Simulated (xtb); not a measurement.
Input for xtb:
```
$ xtb mol.xyz --gfn 2 --uhf 1 --vomega --json

# file mol.xyz
14

C      2.34449256    -0.09813638    -0.00073337
C      0.88937594    -0.48778015    -0.21704361
C     -0.04543918     0.71839659    -0.09204646
C     -1.50354472     0.27416734    -0.25316904
O     -2.00858632    -0.48751152     0.68447693
H      2.65776752     0.64052160    -0.73593568
H      2.48402591     0.32489821     0.99135532
H      2.98696168    -0.97020344    -0.09670548
H      0.58443175    -1.23051715     0.52249205
H      0.77427526    -0.93476375    -1.20784599
H      0.08186284     1.16614618     0.89499254
H      0.19852652     1.46432205    -0.85103369
H     -2.14713345     1.18699457    -0.35187235
H     -1.66133505    -0.18719037    -1.26330719
```

Question: What does this run give for the vertical electron affinity (with the method's empirical shift), vertical ionisation energy (with the method's empirical shift)?

Answer: 
The vertical electron affinity (with the method's empirical shift) is 1.72 eV and the vertical ionisation energy (with the method's empirical shift) is 9.02 eV.
